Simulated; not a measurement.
Reaction (formal exchange of groups at a B–As bond): `B[AsH]C[SiH3]` + `CB([SiH3])[SiH3]` → `B[SiH2]B(C)[SiH3]` + `[SiH3]C[AsH2]`

Calculated with an electronic-structure code (gas phase, PBE0-D4/def2-TZVP geometries, no zero-point term in ΔE). CCSD(T)/CBS is the MP2 limit (def2-TZVPP, def2-QZVPP) plus CCSD(T) − MP2 in def2-TZVPP, frozen cores. Functionals use def2-TZVPP. B3LYP here is the variant with VWN-RPA as its local correlation; programs differ in this. For As outer-core shells are correlated without core-valence functions, which leaves a few kJ/mol of doubt a bond. Scalar relativity is left out up to krypton. Each species was taken in one conformer, which may not be the lowest.

| level | ΔE (kJ/mol) | difference from CCSD(T)/CBS |
| --- | --- | --- |
| PBE-D4 | 31.9 | -7.9 |
| r2SCAN-D4 | 34.9 | -4.9 |
| PBE0-D4 | 34.9 | -4.9 |
| B3LYP-D4 | 35.2 | -4.6 |
| ωB97X-V | 36.4 | -3.4 |
| ωB97M-V | 37.3 | -2.5 |
| B2PLYP | 38.8 | -1.0 |
| PBE | 31.6 | -8.2 |
| r2SCAN | 35.0 | -4.8 |
| PBE0 | 34.7 | -5.1 |
| B3LYP | 34.5 | -5.3 |
| HF/def2-TZVPP | 38.8 | -1.0 |
| MP2/def2-TZVPP | 45.8 | 6.0 |
| SCS-MP2/def2-TZVPP | 42.8 | 3.0 |
| CCSD/def2-TZVPP | 38.6 | -1.2 |
| CCSD(T)/def2-TZVPP | 39.1 | -0.7 |
| HF/def2-QZVPP | 38.4 | -1.4 |
| MP2/def2-QZVPP | 46.1 | 6.3 |
| SCS-MP2/def2-QZVPP | 42.8 | 3.0 |
| HF/CBS(def2) | 38.3 | -1.5 |
| MP2/CBS(def2) | 46.6 | 6.8 |
| CCSD/CBS(def2) | 39.3 | -0.5 |
| CCSD(T)/CBS | 39.8 | 0 |

Largest T1 diagnostic among the species: 0.015.

From PBE to PBE0 (25 % exact exchange), in def2-TZVPP and without D4, ΔE moves by +3.2 kJ/mol.

CCSD(T)/CBS has its own doubt, a few kJ/mol and more with outer-core shells, so smaller differences from it don't rank the levels.

Wall-clock times of runs on species here (10 to 15 atoms): PBE0-D4/def2-TZVPP single point (4 runs), 1.8 to 5.5 s each on 2 to 4 threads, plus one NVIDIA H100 GPU for one of the runs; CCSD(T)/def2-TZVPP single point (4 runs), 6 s to 4.5 min each on 2 to 4 threads, plus one NVIDIA H100 GPU for one of the runs. They ran on various AMD EPYC and Arm Neoverse processors. The hosts and some GPUs were shared, so the times are rough. The program was a development build.
